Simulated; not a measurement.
Reactions of CH$_{5}$NSZn (`C[S][Zn][NH2]`).

Isolated molecules relaxed with PBE0-D4/def2-TZVP; ΔE leaves out vibrations. CCSD(T)/CBS adds triple-zeta CCSD(T) − MP2 to the extrapolated MP2 energy (def2 sets, frozen cores). This one scheme is used for every species. DFT in def2-TZVPP. Elements past krypton have def2 core potentials. For In, Ti outer-core shells are correlated without core-valence functions, which leaves a few kJ/mol of doubt a bond. Scalar relativity is left out up to krypton. One conformer a species, not always the lowest.

| reaction | ωB97X-V (kJ/mol) | MP2/CBS(def2) (kJ/mol) |
| --- | --- | --- |
| `C[S][Zn][NH2]` + `CCC(C)C(C)C` → `C[S][Zn][CH](C)C` + `CCC(C)N` | 76 | 86 |
| `C[S][Zn][NH2]` + `BC(=C)CC` → `C[CH2][Zn][NH2]` + `BC(=C)SC` | 111 | 108 |
| `C[S][Zn][NH2]` + `CO[SiH](N)Cl` → `[NH2][Zn][NH2]` + `CO[SiH](Cl)SC` | 73 | 69 |
| `C[S][Zn][NH2]` + `C[SiH2]BS` → `C[SiH2][Zn][NH2]` + `CSBS` | -32 | -32 |
| `C[S][Zn][NH2]` + `[OH][Ti]([F])([SH])[Cl]` → `C[O][Ti]([F])([SH])[Cl]` + `[NH2][Zn][SH]` | 5 | 9 |
| `C[S][Zn][NH2]` + `C[O][In]([CH3])[Cl]` → `C[S][Zn][Cl]` + `C[O][In]([CH3])[NH2]` | 2 | 0 |
| `C[S][Zn][NH2]` + `BC=C` → `[BH2][Zn][NH2]` + `C=CSC` | 149 | 159 |
| `C[S][Zn][NH2]` + `BN(C)[SiH2]F` → `C[S][Zn][F]` + `BN(C)[SiH2]N` | 30 | 36 |
| `C[S][Zn][NH2]` + HCl → `C[S][Zn][Cl]` + NH₃ | -121 | -120 |
| `C[S][Zn][NH2]` + H₂S → `[NH2][Zn][SH]` + CH₃SH | -14 | -12 |

Give the CCSD(T)/CBS values in the same order. (Estimate.)

The program gave: 81, 111, 73, -29, 6, -4, 156, 32, -122, -13 kJ/mol.

Largest T1 diagnostic: 0.025, for `[OH][Ti]([F])([SH])[Cl]`, so its coupled-cluster energy is less sure.

Wall times of runs on species here (2 to 23 atoms): PBE0-D4/def2-TZVPP single point (29 runs), 0.2 to 12 s each on 2 to 4 threads, plus one NVIDIA H100 GPU for 5 of the runs; PBE0-D4/def2-TZVP vibrational analysis (20 runs), 1.5 s to 4.9 min each on 2 to 4 threads, plus one NVIDIA H100 GPU for 2 of the runs. They ran on various AMD EPYC, Arm Neoverse and Intel Xeon processors (where recorded). Some hosts and some GPUs were shared, so the times are rough. The program was a development build.
